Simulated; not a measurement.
Coupled-cluster diagnostics for cis-[CoCl2(en)2]+ (C4H16Cl2CoN4⁺).

Geometry of the singlet (PBE-D4/def2-SVP):

```xyz
27

C     1.715   -0.415    1.870
C     1.929    1.029    1.441
C    -2.313   -0.907   -0.828
C    -2.339    0.614   -0.874
Cl    1.923   -1.675   -1.167
Cl    0.443    0.920   -2.612
Co    0.394   -0.126   -0.629
N     0.479   -0.927    1.203
N     1.844    1.047   -0.035
N    -0.987   -1.321   -1.334
N    -1.107    1.127   -0.201
H    -0.346   -0.777    1.804
H     0.582   -1.946    1.065
H     1.663   -0.518    2.973
H     2.551   -1.039    1.497
H     1.138    1.693    1.849
H     2.902    1.416    1.812
H     2.665    0.584   -0.465
H     1.795    1.994   -0.441
H    -0.901   -1.147   -2.353
H    -0.775   -2.320   -1.188
H    -3.145   -1.339   -1.423
H    -2.428   -1.282    0.211
H    -2.282    0.953   -1.927
H    -3.261    1.028   -0.420
H    -1.285    1.298    0.801
H    -0.855    2.033   -0.630
```

Correlated methods freeze 23 core orbitals; core or outer-core shells of Co are correlated, in sets that lack core-valence functions. Another isomer (singlet) lies 0.66 eV lower at PBE0-D4/def2-TZVP; other spin states weren't run for this one.

Estimate the CCSD(T) correlation energy, the shares of MP2 and (T), T1 and the reference's ⟨S²⟩ for: charge 1, singlet, own geometry in def2-SVP; and the rough time on 2 threads of AMD EPYC 7R13 on a shared host and a share (18 GiB) of an NVIDIA H100 80GB HBM3.


```
                          state     basis  correlation (eV)  MP2 share (%)  (T) share (%)     T1  ⟨S²⟩ (pure)  wall time                  remarks
charge 1, singlet, own geometry  def2-SVP           -58.787           90.9            3.6  0.028  0.00 (0.00)       22 s  restricted SCF unstable
```
Customary marks for T1 are 0.02 (closed shells), 0.045 (open shells) and about 0.05 (3d metals). T1 exceeds 0.02 in 1 of 1 rows and 0.045 in 0; the higher it lies, the less the single-reference result can be trusted.
